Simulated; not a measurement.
Reactions of C4H7AlO, SMILES `C#CO[CH2][AlH][CH3]`.

Calculated with an electronic-structure code (gas phase, PBE0-D4/def2-TZVP geometries, no zero-point term in ΔE). CCSD(T)/CBS is the MP2 limit (def2-TZVPP, def2-QZVPP) plus CCSD(T) − MP2 in def2-TZVPP, frozen cores. This one scheme is used for every species. Functionals use def2-TZVPP. Open shells (•) are unrestricted, without spin–orbit coupling. def2 core potentials past Kr. For Ge, I, Te outer-core shells are correlated without core-valence functions, which leaves a few kJ/mol of doubt a bond. Scalar relativity is left out up to krypton. One conformer a species, not always the lowest. Close contacts that the SMILES don't draw, and that count in the energies: Te···Al 2.86 Å in `[CH3][AlH][CH2][TeH]`.

| reaction | PBE-D4 (eV) |
| --- | --- |
| `C#CO[CH2][AlH][CH3]` + `CBCC` → `CC[BH][AlH][CH3]` + `C#COCC` | 0.99 |
| `C#CO[CH2][AlH][CH3]` + GeH₄ → `[CH3][AlH][GeH3]` + `C#COC` | -0.11 |
| `C#CO[CH2][AlH][CH3]` → `[CH2][AlH][CH3]`• + `C#C[O]`• | 2.16 |
| `C#CO[CH2][AlH][CH3]` + HI → `[CH3][AlH][I]` + `C#COC` | -1.41 |
| `C#CO[CH2][AlH][CH3]` + `[NH2][AlH2]` → `[CH3][AlH][NH][AlH2]` + `C#COC` | -0.74 |
| `C#CO[CH2][AlH][CH3]` + H₂ → `C#COC` + `[CH3][AlH2]` | 0.10 |
| `C#CO[CH2][AlH][CH3]` + `CC` → `[CH3][AlH][CH3]` + `C#COCC` | 0.07 |
| `C#CO[CH2][AlH][CH3]` + H₂Te → `[CH3][AlH][CH2][TeH]` + `C#CO` | -0.55 |
| `C#CO[CH2][AlH][CH3]` + H₂ → `[CH3][AlH][CH3]` + `C#CO` | -0.77 |
| `C#CO[CH2][AlH][CH3]` → `[AlH2][CH]1C=COC1` | -1.25 |

Problem. Give the CCSD(T)/CBS values in the same order. (Estimate.)

Solution. The calculation gave: 0.95, -0.13, 2.38, -1.55, -0.87, 0.01, 0.01, -0.67, -0.87, -1.15 eV.

Largest T1 diagnostic: 0.023, for `C#C[O]`•.

Wall-clock times of runs on species here (2 to 15 atoms): PBE-D4/def2-TZVPP single point (21 runs), 0.1 to 5.5 s each on 2 to 4 threads; CCSD(T)/def2-QZVPP single point (10 runs), 0.15 s to 6.2 min each on 2 to 4 threads, plus one NVIDIA H100 GPU for one of the runs. They ran on various Arm Neoverse and Intel Xeon processors (where recorded). Some hosts and some GPUs were shared, and the program was a development build.
